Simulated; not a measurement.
Job for Fe(Cp)(CO)2(Me) (C₈H₈FeO₂), SMILES [CH3][Fe+](<-[C-]#[O+])<-[C-]#[O+].c1cc[cH-]c1 (of its parts, which are bonded in the computed structure), neutral, multiplicity 1, B3LYP-D3(BJ)/def2-SVP.

Input:
```yaml
crystal:
  periodic: [false, false, false]
  atoms:
    - {symbol: Fe, position_ang: [-0.10489129, 0.11289131, 0.03580938]}
    - {symbol: C, position_ang: [1.76377833, 0.38895975, -1.32500631]}
    - {symbol: C, position_ang: [0.94295940, -0.62812753, -1.85526225]}
    - {symbol: C, position_ang: [0.88192777, -1.68246199, -0.90401718]}
    - {symbol: C, position_ang: [1.64369444, -1.29876092, 0.21844565]}
    - {symbol: C, position_ang: [2.17283358, -0.00457901, -0.03220315]}
    - {symbol: H, position_ang: [2.07640432, 1.28145719, -1.84189380]}
    - {symbol: H, position_ang: [0.56080815, -0.66935381, -2.86197560]}
    - {symbol: H, position_ang: [0.43845861, -2.65098675, -1.06797871]}
    - {symbol: H, position_ang: [1.88078420, -1.92089291, 1.06606713]}
    - {symbol: H, position_ang: [2.89095200, 0.50933374, 0.58529543]}
    - {symbol: O, position_ang: [-0.87211623, 0.41674052, 2.80014658]}
    - {symbol: C, position_ang: [-0.52704088, 0.29465210, 1.71346644]}
    - {symbol: O, position_ang: [-2.91082357, -0.43303702, -0.35510167]}
    - {symbol: C, position_ang: [-1.78774057, -0.23313643, -0.23855869]}
    - {symbol: C, position_ang: [-0.58244042, 2.05401389, -0.18057766]}
    - {symbol: H, position_ang: [0.26139683, 2.63417448, 0.19503313]}
    - {symbol: H, position_ang: [-1.48096297, 2.42655569, 0.30646931]}
    - {symbol: H, position_ang: [-0.68497867, 2.24155116, -1.25014160]}
basis:
  gaussian:
    orbitals: def2-SVP
hamiltonian:
  xc: b3lyp
  dispersion: d3bj
relax: {f_tol: 0.002, max_steps: 200}
```

Program output:

```
WARN dft: RAYON_NUM_THREADS=2 ignored (pool sized by the plan → 2); use --threads N
Functional definition: B3LYP
integrals: 0.40 GiB planned
2383 factors; integrals over basis functions are off by at most 3.6e-4 eV
mean field: 1.89 GiB planned
mean field evaluation 1: about -46879.7848 eV, gradient 8.3e1 eV
mean field evaluation 2: about -46691.1090 eV, gradient 3.2e2 eV
mean field evaluation 4: about -46889.1840 eV, gradient 6.3e1 eV
mean field evaluation 8: about -46891.9028 eV, gradient 5.0e1 eV
mean field -46895.17590292 eV, -1723.3659277404 hartree, gradient 3.5e-5 eV, S^2 0.000000; 0 other end points of the search recorded, 0 dependent functions left out
the calculation of the forces begins
reference -46895.17620929 eV, -1723.3659389994 hartree; 49, 49 occupied and 162, 162 virtual orbitals, 2383 factors
relax step   1: F+E_penalty+E_count = -46896.20606448 eV  Δ(F+E_penalty+E_count) = +0.000e0 eV  max|allowed force component| = 1.039e0 eV/Å  Δτ_max = 0.0000 Å  (54 SCF iters, accepted)
these checks for a lower state are left out or cut short: starts, cluster_reference, orbital_swaps, neighbouring_geometries, increment
integrals: 0.40 GiB planned
2383 factors; integrals over basis functions are off by at most 3.8e-4 eV
mean field: 1.90 GiB planned
mean field evaluation 16: about -46895.2955 eV, gradient 3.2e-1 eV
mean field -46895.42615629 eV, -1723.3751243821 hartree, gradient 1.1e-5 eV, S^2 0.000000; 0 other end points of the search recorded, 0 dependent functions left out
the calculation of the forces begins
reference -46895.42646464 eV, -1723.3751357139 hartree; 49, 49 occupied and 162, 162 virtual orbitals, 2383 factors
relax step   2: F+E_penalty+E_count = -46896.47476183 eV  Δ(F+E_penalty+E_count) = -2.687e-1 eV  max|allowed force component| = 1.129e0 eV/Å  Δτ_max = 0.1938 Å  (40 SCF iters, accepted)
these checks for a lower state are left out or cut short: starts, cluster_reference, orbital_swaps, neighbouring_geometries, increment
integrals: 0.41 GiB planned
2383 factors; integrals over basis functions are off by at most 3.8e-4 eV
mean field: 1.87 GiB planned
mean field -46895.49882116 eV, -1723.3777947669 hartree, gradient 9.6e-6 eV, S^2 0.000000; 0 other end points of the search recorded, 0 dependent functions left out
the calculation of the forces begins
reference -46895.49913119 eV, -1723.3778061603 hartree; 49, 49 occupied and 162, 162 virtual orbitals, 2383 factors
relax step   3: F+E_penalty+E_count = -46896.56679092 eV  Δ(F+E_penalty+E_count) = -9.203e-2 eV  max|allowed force component| = 3.442e-1 eV/Å  Δτ_max = 0.1200 Å  (42 SCF iters, accepted)
these checks for a lower state are left out or cut short: starts, cluster_reference, orbital_swaps, neighbouring_geometries, increment
integrals: 0.41 GiB planned
2383 factors; integrals over basis functions are off by at most 3.8e-4 eV
mean field: 1.89 GiB planned
mean field evaluation 32: about -46895.5116 eV, gradient 2.6e-4 eV
mean field -46895.51160012 eV, -1723.3782643850 hartree, gradient 2.4e-5 eV, S^2 0.000000; 0 other end points of the search recorded, 0 dependent functions left out
the calculation of the forces begins
reference -46895.51191022 eV, -1723.3782757808 hartree; 49, 49 occupied and 162, 162 virtual orbitals, 2383 factors
relax step   4: F+E_penalty+E_count = -46896.57624735 eV  Δ(F+E_penalty+E_count) = -9.456e-3 eV  max|allowed force component| = 1.687e-1 eV/Å  Δτ_max = 0.0379 Å  (41 SCF iters, accepted)
these checks for a lower state are left out or cut short: starts, cluster_reference, orbital_swaps, neighbouring_geometries, increment
integrals: 0.41 GiB planned
2383 factors; integrals over basis functions are off by at most 3.8e-4 eV
mean field: 1.89 GiB planned
mean field -46895.51819274 eV, -1723.3785066592 hartree, gradient 2.0e-5 eV, S^2 0.000000; 0 other end points of the search recorded, 0 dependent functions left out
the calculation of the forces begins
reference -46895.51850287 eV, -1723.3785180565 hartree; 49, 49 occupied and 162, 162 virtual orbitals, 2383 factors
relax step   5: F+E_penalty+E_count = -46896.58203971 eV  Δ(F+E_penalty+E_count) = -5.792e-3 eV  max|allowed force component| = 1.281e-1 eV/Å  Δτ_max = 0.0455 Å  (40 SCF iters, accepted)
these checks for a lower state are left out or cut short: starts, cluster_reference, orbital_swaps, neighbouring_geometries, increment
integrals: 0.41 GiB planned
2383 factors; integrals over basis functions are off by at most 3.8e-4 eV
mean field: 1.87 GiB planned
mean field -46895.52031596 eV, -1723.3785846861 hartree, gradient 1.1e-5 eV, S^2 0.000000; 0 other end points of the search recorded, 0 dependent functions left out
the calculation of the forces begins
reference -46895.52062571 eV, -1723.3785960692 hartree; 49, 49 occupied and 162, 162 virtual orbitals, 2383 factors
relax step   6: F+E_penalty+E_count = -46896.58576556 eV  Δ(F+E_penalty+E_count) = -3.726e-3 eV  max|allowed force component| = 8.300e-2 eV/Å  Δτ_max = 0.0576 Å  (41 SCF iters, accepted)
these checks for a lower state are left out or cut short: starts, cluster_reference, orbital_swaps, neighbouring_geometries, increment
integrals: 0.41 GiB planned
2383 factors; integrals over basis functions are off by at most 3.8e-4 eV
mean field: 1.87 GiB planned
mean field -46895.52053885 eV, -1723.3785928772 hartree, gradient 1.7e-5 eV, S^2 0.000000; 0 other end points of the search recorded, 0 dependent functions left out
the calculation of the forces begins
reference -46895.52084917 eV, -1723.3786042815 hartree; 49, 49 occupied and 162, 162 virtual orbitals, 2383 factors
relax step   7: F+E_penalty+E_count = -46896.58616769 eV  Δ(F+E_penalty+E_count) = -4.021e-4 eV  max|allowed force component| = 3.732e-2 eV/Å  Δτ_max = 0.0336 Å  (42 SCF iters, accepted)
these checks for a lower state are left out or cut short: starts, cluster_reference, orbital_swaps, neighbouring_geometries, increment
integrals: 0.41 GiB planned
2383 factors; integrals over basis functions are off by at most 3.8e-4 eV
mean field: 1.87 GiB planned
mean field -46895.52125793 eV, -1723.3786193029 hartree, gradient 2.5e-5 eV, S^2 0.000000; 0 other end points of the search recorded, 0 dependent functions left out
the calculation of the forces begins
reference -46895.52156808 eV, -1723.3786307009 hartree; 49, 49 occupied and 162, 162 virtual orbitals, 2383 factors
relax step   8: F+E_penalty+E_count = -46896.58655588 eV  Δ(F+E_penalty+E_count) = -3.882e-4 eV  max|allowed force component| = 2.349e-2 eV/Å  Δτ_max = 0.0143 Å  (42 SCF iters, accepted)
these checks for a lower state are left out or cut short: starts, cluster_reference, orbital_swaps, neighbouring_geometries, increment
integrals: 0.41 GiB planned
2383 factors; integrals over basis functions are off by at most 3.8e-4 eV
mean field: 1.87 GiB planned
mean field evaluation 64: about -46895.3824 eV, gradient 6.2e-1 eV
mean field -46895.52118333 eV, -1723.3786165613 hartree, gradient 1.6e-5 eV, S^2 0.000000; 0 other end points of the search recorded, 0 dependent functions left out
the calculation of the forces begins
reference -46895.52149338 eV, -1723.3786279555 hartree; 49, 49 occupied and 162, 162 virtual orbitals, 2383 factors
relax step   9: F+E_penalty+E_count = -46896.58660571 eV  Δ(F+E_penalty+E_count) = -4.984e-5 eV  max|allowed force component| = 2.635e-2 eV/Å  Δτ_max = 0.0073 Å  (34 SCF iters, accepted)
these checks for a lower state are left out or cut short: starts, cluster_reference, orbital_swaps, neighbouring_geometries, increment
integrals: 0.41 GiB planned
2383 factors; integrals over basis functions are off by at most 3.8e-4 eV
mean field: 1.87 GiB planned
mean field -46895.52132016 eV, -1723.3786215900 hartree, gradient 7.8e-6 eV, S^2 0.000000; 0 other end points of the search recorded, 0 dependent functions left out
the calculation of the forces begins
reference -46895.52163027 eV, -1723.3786329863 hartree; 49, 49 occupied and 162, 162 virtual orbitals, 2383 factors
relax step  10: F+E_penalty+E_count = -46896.58666518 eV  Δ(F+E_penalty+E_count) = -5.947e-5 eV  max|allowed force component| = 1.812e-3 eV/Å  Δτ_max = 0.0053 Å  (35 SCF iters, accepted)
these checks for a lower state are left out or cut short: starts, cluster_reference, orbital_swaps, neighbouring_geometries, increment
integrals: 0.41 GiB planned
2383 factors; integrals over basis functions are off by at most 3.8e-4 eV
mean field: 1.87 GiB planned
mean field -46895.52135498 eV, -1723.3786228695 hartree, gradient 1.2e-5 eV, S^2 0.000000; 0 other end points of the search recorded, 0 dependent functions left out
the calculation of the forces begins
reference -46895.52166510 eV, -1723.3786342663 hartree; 49, 49 occupied and 162, 162 virtual orbitals, 2383 factors
relax step  11: F+E_penalty+E_count = -46896.58668464 eV  Δ(F+E_penalty+E_count) = -1.946e-5 eV  max|allowed force component| = 4.259e-3 eV/Å  Δτ_max = 0.0065 Å  (33 SCF iters, accepted)
these checks for a lower state are left out or cut short: starts, cluster_reference, orbital_swaps, neighbouring_geometries, increment
integrals: 0.41 GiB planned
2383 factors; integrals over basis functions are off by at most 3.8e-4 eV
mean field: 1.87 GiB planned
mean field -46895.52136501 eV, -1723.3786232381 hartree, gradient 1.4e-5 eV, S^2 0.000000; 0 other end points of the search recorded, 0 dependent functions left out
the calculation of the forces begins
reference -46895.52167514 eV, -1723.3786346350 hartree; 49, 49 occupied and 162, 162 virtual orbitals, 2383 factors
relax step  12: F+E_penalty+E_count = -46896.58669286 eV  Δ(F+E_penalty+E_count) = -8.218e-6 eV  max|allowed force component| = 2.468e-3 eV/Å  Δτ_max = 0.0073 Å  (33 SCF iters, accepted)
these checks for a lower state are left out or cut short: starts, cluster_reference, orbital_swaps, neighbouring_geometries, increment
integrals: 0.41 GiB planned
2383 factors; integrals over basis functions are off by at most 3.8e-4 eV
mean field: 1.87 GiB planned
mean field -46895.52135097 eV, -1723.3786227220 hartree, gradient 5.9e-5 eV, S^2 0.000000; 0 other end points of the search recorded, 0 dependent functions left out
the calculation of the forces begins
reference -46895.52166110 eV, -1723.3786341191 hartree; 49, 49 occupied and 162, 162 virtual orbitals, 2383 factors
relax step  13: F+E_penalty+E_count = -46896.58669292 eV  Δ(F+E_penalty+E_count) = -6.176e-8 eV  max|allowed force component| = 1.850e-3 eV/Å  Δτ_max = 0.0014 Å  (29 SCF iters, accepted)
integrals: 0.41 GiB planned
2383 factors; integrals over basis functions are off by at most 3.8e-4 eV
mean field: 1.87 GiB planned
mean field evaluation 96: about -46836.8969 eV, gradient 2.0e2 eV
mean field -46895.52135097 eV, -1723.3786227220 hartree, gradient 5.9e-5 eV, S^2 0.000000; 1 other end points of the search recorded, 0 dependent functions left out
the calculation of the forces begins
reference -46895.52166110 eV, -1723.3786341191 hartree; 49, 49 occupied and 162, 162 virtual orbitals, 2383 factors
Total energy: -46896.58700305 eV, -1723.4177847137 hartree
Atom 0 at    -0.024897     0.053208     0.013114 Å, force    -0.000674    -0.001550     0.000374 eV/Å
Atom 1 at     1.675465     0.439152    -1.235793 Å, force    -0.001539     0.001452     0.000784 eV/Å
Atom 2 at     0.871922    -0.575326    -1.819211 Å, force     0.001850    -0.000032    -0.000645 eV/Å
Atom 3 at     0.826565    -1.678315    -0.898930 Å, force     0.000004     0.000035     0.000986 eV/Å
Atom 4 at     1.585369    -1.328664     0.242216 Å, force    -0.001179    -0.000278     0.000058 eV/Å
Atom 5 at     2.108737    -0.005359     0.040878 Å, force     0.001563    -0.000438    -0.001350 eV/Å
Atom 6 at     1.881614     1.414139    -1.671605 Å, force    -0.000647     0.000285     0.000251 eV/Å
Atom 7 at     0.387713    -0.531116    -2.792558 Å, force     0.000310    -0.000219    -0.000027 eV/Å
Atom 8 at     0.292103    -2.614397    -1.050205 Å, force    -0.000241     0.000139     0.000115 eV/Å
Atom 9 at     1.737936    -1.948204     1.124081 Å, force    -0.000219     0.000244     0.000074 eV/Å
Atom 10 at     2.734245     0.550222     0.736501 Å, force     0.000386    -0.000247    -0.000352 eV/Å
Atom 11 at    -0.459262     0.490193     2.856187 Å, force    -0.000495     0.000392    -0.000307 eV/Å
Atom 12 at    -0.302102     0.309850     1.732428 Å, force     0.000692    -0.000450     0.000390 eV/Å
Atom 13 at    -2.786820    -0.582875    -0.642514 Å, force     0.000292     0.000216     0.000107 eV/Å
Atom 14 at    -1.699205    -0.334455    -0.367849 Å, force    -0.000591    -0.000054    -0.000186 eV/Å
Atom 15 at    -0.511218     2.014832    -0.265461 Å, force     0.000642     0.000449    -0.000380 eV/Å
Atom 16 at     0.318346     2.638572     0.101474 Å, force    -0.000059     0.000195     0.000009 eV/Å
Atom 17 at    -1.431151     2.332355     0.248757 Å, force     0.000016    -0.000215     0.000020 eV/Å
Atom 18 at    -0.642358     2.195183    -1.343494 Å, force    -0.000110     0.000077     0.000081 eV/Å
Dipole moment:     0.451369    -0.231804    -0.229138 e Å
```

Self-consistency was reached.
